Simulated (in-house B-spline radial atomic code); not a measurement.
Configurations of the berkelium ion Bk⁸⁺, with energies counted from [Xe] 4f14 5d10 (5f5/2)6 6s2 (6p1/2)2 (6p3/2)1. Level of theory: Dirac-Hartree-Fock, average of each configuration as written, Fermi nucleus of rms radius 5.81532 fm; calculated with an all-electron radial atomic-structure program (B-spline basis). Energies include first-order Breit, QED and recoil terms.

Occupations are held fixed; configurations that lie above the ionisation limit could autoionise.

```csv
configuration,E - E(ref) (eV),highest orbital,its <r> (bohr)
[Xe] 4f14 5d10 (5f5/2)5 6s2 (6p1/2)1 (6p3/2)2 7s1,58.781,7s1/2,2.361
[Xe] 4f14 5d10 (5f7/2)5 6s2 (6p1/2)1 (6p3/2)2 (6f5/2)1,90.706,6f5/2,2.553
[Xe] 4f14 5d10 (5f7/2)5 6s2 (6p1/2)2 (6p3/2)1 (10g9/2)1,120.79,10g9/2,14.41
[Xe] 4f14 (5d3/2)4 (5d5/2)5 (5f5/2)5 (5f7/2)1 6s2 (6p1/2)2 (6p3/2)1 (8g9/2)1,226.93,8g9/2,8.739
[Xe] 4f14 (5d3/2)4 (5d5/2)5 (5f5/2)3 (5f7/2)3 6s2 (6p1/2)2 (6p3/2)1 (10g7/2)1,242.09,10g7/2,14.4
```

Task: Order these further configurations by energy, lowest first.
A. [Xe] 4f14 5d10 (5f7/2)6 6s2 (6p3/2)3
B. [Xe] 4f14 5d10 (5f5/2)1 (5f7/2)5 6s2 (6p1/2)2 (8g9/2)1
C. [Xe] 4f14 5d10 (5f5/2)2 (5f7/2)4 6s2 (6p1/2)2 (6p3/2)1
D. [Xe] 4f14 5d10 (5f7/2)6 6s2 (6p3/2)2 (8f5/2)1
E. [Xe] 4f14 5d10 (5f5/2)1 (5f7/2)5 6s2 (6p1/2)1 (6p3/2)2

Result: C (12.223 eV), E (29.144 eV), A (45.763 eV), B (119.16 eV), D (143.82 eV).

Task: How far above the reference does [Xe] 4f14 (5d3/2)4 (5d5/2)5 (5f5/2)6 6s2 (6p1/2)2 (6p3/2)1 (9d3/2)1 lie?

Result: 214.63 eV; its least bound orbital is 9d3/2 with <r> = 6.998 bohr.

Time and hardware: 12 timed runs behind this took 1.3 to 2.1 s of wall time each (median 1.7 s), on one thread (processor not recorded).
